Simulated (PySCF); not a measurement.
**Computed properties of Ga(H)2(Me)(OH2) (CH₇GaO), SMILES O.[CH3][GaH2] (of its parts, which are bonded in the computed structure), neutral, multiplicity 1**

Ga(H)2(Me)(OH2) (CH7GaO), SMILES O.[CH3][GaH2] (of its parts, which are bonded in the computed structure), neutral, multiplicity 1. Geometry: ωB97X-D3(BJ)/def2-SVP. The structure was generated by enumeration; whether it is a known compound was not checked. The values are those of a single conformer. All values are computed for the isolated molecule unless a solvent is named; none is compared with measurement here.

**Structure.** The optimised structure has Cs symmetry. All 24 harmonic modes at ωB97X-D3(BJ)/def2-SVP (PySCF) are real, so it is a minimum.

**Vibrations.** The strongest infrared lines (harmonic, unscaled, degenerate partners summed) lie at 1909 cm⁻¹ (378 km/mol, H 98 %), 430 cm⁻¹ (308 km/mol, H 88 %, O 11 %), 781 cm⁻¹ (188 km/mol, H 95 %). The softest mode is at 75 cm⁻¹ and the zero-point energy is 46.7 kcal/mol.

**Electronic structure.** PBE0/def2-TZVPD (PySCF) places the frontier levels at -7.35 and -0.85 eV, a gap of 6.50 eV, and gives a dipole moment of 3.47 D and a mean polarisability of 55.7 bohr³. PBE/def2-TZVPD (PySCF) at the same geometry gives -6.13 and -1.62 eV, so its gap is 1.99 eV narrower. An orbital gap is neither the optical nor the fundamental gap.

**Excitations.** TDDFT-ωB97X/def2-SVPD (PySCF) has S1 at 6.40 eV (194 nm, f = 0.023, weak); the most intense of the 10 singlets computed lies at 8.13 eV (f = 0.38). T1 (TDA) is at 6.17 eV. TDDFT-PBE/def2-SVPD (PySCF) puts S1 at 4.68 eV. No vertical singlet excitation falls in the visible range (under 3.1 eV).

**NMR.** GIAO shifts at HF/pcSseg-1 (PySCF) (non-relativistic, atoms alike by connectivity averaged): ¹³C at -7.1 ppm against TMS; ¹H from 0.1 to 4.6 ppm against TMS.
